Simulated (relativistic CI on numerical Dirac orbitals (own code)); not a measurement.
**Level scheme of Bh⁸⁴⁺**

Computed by Dirac-Coulomb-Breit CI, orbitals from a KLI potential per configuration, model QED (radiative potential, 1s self-energy scaled to tabulated hydrogen-like ionisation energies), unscaled Slater integrals (own radial code, finite nucleus).

Configurations in the expansion (outside the closed core [Ne]): 3s²3p⁶3d⁵, 3s²3p⁵3d⁶, 3s²3p⁴3d⁷, 3s3p⁶3d⁶, 3p⁶3d⁷, 3s3p⁵3d⁷, 3s²3p⁶3d⁴4s, 3s²3p⁶3d⁴4p, 3s²3p⁴3d⁶4s, 3s²3p⁶3d⁴4d, 3s²3p⁵3d⁵4s, 3s²3p⁶3d⁴4f, 3s²3p⁴3d⁶4p, 3s²3p⁶3d³4s², 3s²3p⁵3d⁵4p, 3s3p⁵3d⁶4s, 3s²3p⁶3d³4s4p, 3s²3p⁶3d³4s4d, 3s²3p⁶3d⁴5s, 3s²3p⁶3d³4p², 3s²3p⁵3d⁴4s², 3s3p⁶3d⁵4s, 3s²3p⁶3d⁴5d, 3p⁶3d⁶4s, 3s²3p⁶3d⁴5g, 3s²3p⁴3d⁵4s², 3s3p⁶3d⁴4s², 3s²3p⁶3d⁴6s. Levels of other configurations are missing.

```tsv
No.	Configuration	Term	J	E (eV)	%	Next component (%)	Landé g	Lifetime (s)
41	3s²3p⁶3d⁵	²G	9/2	1221.17	45	21 ⁴F	1.101	1.09e-09
42	3s²3p⁶3d⁵	²D	5/2	1229.71	51	23 ²F	1.095	1.05e-09
43	3s²3p⁶3d⁵	²G	7/2	1235.67	44	37 ²F	1.021	1.07e-09
44	3s²3p⁶3d⁵	²S	1/2	1244.89	40	33 ²P	1.496	1.08e-09
45	3s²3p⁶3d⁵	²D	3/2	1273.33	72	14 ²P	0.823	9.80e-10
46	3s²3p⁵3d⁶	⁶F°	11/2	1295.37	46	20 ²H°	1.218	1.06e-11
47	3s²3p⁵3d⁶	⁶F°	9/2	1299.40	36	19 ⁴F°	1.299	5.32e-12
48	3s²3p⁵3d⁶	⁴H°	13/2	1300.55	66	23 ⁴I°	1.154	4.92e-12
49	3s²3p⁵3d⁶	⁴I°	15/2	1311.03	64	36 ²K°	1.123	3.14e-11
50	3s²3p⁵3d⁶	⁴P°	5/2	1312.68	24	18 ²F°	1.243	2.38e-12
51	3s²3p⁵3d⁶	²D°	3/2	1313.08	31	26 ⁴F°	1.010	2.78e-12
52	3s²3p⁵3d⁶	⁴F°	7/2	1313.40	32	19 ⁶D°	1.305	7.80e-13
53	3s²3p⁵3d⁶	⁶D°	9/2	1315.40	23	21 ⁴F°	1.194	7.31e-13
54	3s²3p⁵3d⁶	²F°	7/2	1318.79	35	18 ⁴D°	1.113	1.67e-12
55	3s²3p⁵3d⁶	²I°	13/2	1324.66	46	43 ⁴H°	1.105	7.96e-13
56	3s²3p⁵3d⁶	⁴G°	11/2	1327.87	41	25 ⁴H°	1.131	6.85e-13
57	3s²3p⁵3d⁶	⁴P°	1/2	1328.50	35	25 ⁴D°	1.679	4.40e-12
58	3s²3p⁵3d⁶	²G°	9/2	1329.73	33	28 ⁴F°	1.110	1.83e-12
59	3s²3p⁵3d⁶	²P°	3/2	1333.13	25	25 ⁴D°	1.247	9.54e-13
60	3s²3p⁵3d⁶	⁴D°	7/2	1336.96	30	17 ²F°	1.144	4.57e-12
61	3s²3p⁵3d⁶	⁴D°	5/2	1345.87	20	17 ²F°	1.136	2.66e-13
62	3s²3p⁵3d⁶	⁴G°	9/2	1351.38	36	33 ²G°	1.127	1.58e-12
63	3s²3p⁵3d⁶	²P°	3/2	1353.94	34	26 ⁴D°	1.134	5.86e-13
64	3s²3p⁵3d⁶	⁴D°	5/2	1354.14	42	14 ⁴P°	1.234	4.14e-13
65	3s²3p⁵3d⁶	²H°	11/2	1362.00	59	25 ⁴G°	1.104	1.26e-11
66	3s²3p⁵3d⁶	²F°	7/2	1363.71	41	23 ²G°	1.081	3.21e-13
67	3s²3p⁵3d⁶	²F°	5/2	1367.15	25	21 ²D°	1.173	2.46e-13
68	3s²3p⁵3d⁶	²F°	7/2	1368.02	25	24 ⁴D°	1.122	3.11e-13
69	3s²3p⁵3d⁶	²D°	3/2	1371.10	41	15 ⁴P°	1.162	3.90e-13
70	3s²3p⁵3d⁶	⁴P°	1/2	1374.26	33	27 ⁴D°	1.279	2.12e-13
71	3s²3p⁵3d⁶	⁴D°	5/2	1374.80	29	22 ⁴P°	1.204	6.01e-13
72	3s²3p⁵3d⁶	²H°	11/2	1378.46	47	26 ²I°	1.067	1.23e-13
73	3s²3p⁵3d⁶	²G°	9/2	1380.14	32	20 ⁴F°	1.103	1.32e-13
74	3s²3p⁵3d⁶	²F°	5/2	1380.34	32	24 ²D°	1.123	2.28e-13
75	3s²3p⁵3d⁶	²F°	7/2	1381.66	30	26 ⁴F°	1.094	2.27e-13
76	3s²3p⁵3d⁶	⁴D°	3/2	1387.22	22	19 ²D°	1.345	1.11e-13
77	3s²3p⁵3d⁶	²G°	7/2	1389.32	32	27 ²F°	1.102	1.76e-13
78	3s²3p⁵3d⁶	²G°	9/2	1392.35	61	17 ⁴G°	1.065	4.69e-13
79	3s²3p⁵3d⁶	⁴D°	1/2	1392.67	38	34 ²P°	0.816	2.25e-13
80	3s²3p⁵3d⁶	⁴P°	3/2	1397.33	32	22 ²P°	1.384	2.24e-13
81	3s²3p⁵3d⁶	²G°	9/2	1401.01	40	29 ²H°	1.060	9.63e-14
82	3s²3p⁵3d⁶	²D°	5/2	1401.01	26	21 ⁴P°	1.186	9.76e-14
83	3s²3p⁵3d⁶	²F°	7/2	1410.28	35	21 ²G°	1.112	9.77e-14
84	3s²3p⁵3d⁶	²F°	5/2	1413.28	38	28 ²D°	1.030	2.05e-13
85	3s²3p⁵3d⁶	²D°	3/2	1415.89	34	24 ²P°	0.993	1.00e-13
86	3s²3p⁵3d⁶	²D°	3/2	1426.31	56	17 ⁴F°	0.870	1.76e-13
87	3s²3p⁵3d⁶	²F°	5/2	1430.57	57	20 ²D°	0.928	9.33e-14
88	3s²3p⁵3d⁶	²P°	1/2	1436.05	60	32 ⁴D°	0.514	9.28e-14
89	3s²3p⁶3d⁵	²D	5/2	1623.32	32	23 ²F	1.158	5.14e-10
90	3s²3p⁵3d⁶	⁶F°	7/2	1703.37	26	23 ⁶D°	1.364	1.68e-12
91	3s²3p⁵3d⁶	⁴G°	11/2	1705.52	33	20 ⁶F°	1.161	2.15e-12
92	3s²3p⁵3d⁶	⁴F°	9/2	1713.50	24	19 ⁶F°	1.239	2.08e-12
93	3s²3p⁵3d⁶	⁴I°	13/2	1718.22	45	41 ⁴H°	1.124	2.58e-12
94	3s²3p⁵3d⁶	²P°	3/2	1719.88	25	24 ⁶D°	1.351	7.33e-13
95	3s²3p⁵3d⁶	²K°	15/2	1720.73	64	36 ⁴I°	1.087	2.83e-12
96	3s²3p⁵3d⁶	⁴F°	5/2	1723.35	29	16 ⁶D°	1.267	5.07e-13
97	3s²3p⁵3d⁶	⁴D°	7/2	1725.79	21	16 ⁴G°	1.073	7.50e-13
98	3s²3p⁵3d⁶	⁴P°	1/2	1729.44	38	25 ²P°	1.697	5.33e-13
99	3s²3p⁵3d⁶	⁴P°	5/2	1735.40	22	17 ⁴F°	1.186	3.56e-13
100	3s²3p⁵3d⁶	²G°	9/2	1737.17	38	26 ²H°	1.033	4.72e-13
101	3s²3p⁵3d⁶	⁴H°	9/2	1738.57	24	24 ⁴G°	1.081	6.53e-13
102	3s²3p⁵3d⁶	²H°	11/2	1738.98	40	26 ⁴H°	1.081	1.00e-12
103	3s²3p⁵3d⁶	⁴G°	7/2	1742.86	24	21 ²F°	1.127	5.87e-13
104	3s²3p⁵3d⁶	⁴P°	3/2	1743.02	22	21 ⁴D°	1.297	5.76e-13
105	3s²3p⁵3d⁶	²F°	5/2	1743.80	24	24 ⁴D°	1.199	3.16e-13
106	3s²3p⁵3d⁶	⁴G°	11/2	1745.48	30	26 ²I°	1.095	2.18e-13
107	3s²3p⁵3d⁶	⁴D°	7/2	1747.46	24	21 ⁴F°	1.208	2.23e-13
108	3s²3p⁵3d⁶	²I°	13/2	1749.71	59	23 ⁴H°	1.059	2.08e-13
109	3s²3p⁵3d⁶	²G°	9/2	1750.18	35	21 ⁴G°	1.110	2.59e-13
110	3s²3p⁵3d⁶	²F°	5/2	1762.98	41	23 ⁴G°	0.927	1.70e-13
```

Energies count from the lowest computed level; ° marks odd parity; lifetimes are radiative, by E1, M1, E2, M2 decay to levels of this space only.

The mean weight of the leading LS term, summed over parents, in these 70 levels is 37 %, and that of the leading jj configuration (from the same eigenvectors) 100 %, so jj coupling describes them better and the LS labels are nominal.

At this charge energies of transitions that change n are usually good to better than 1 %, and those within a shell (Δn = 0) to a few per cent.

LS names give the leading component of a level, which can be under half, so a name can repeat, a term be missing and a line seem to break the LS rules.

Time and hardware: the run behind this took 15 s on one thread (processor not recorded).
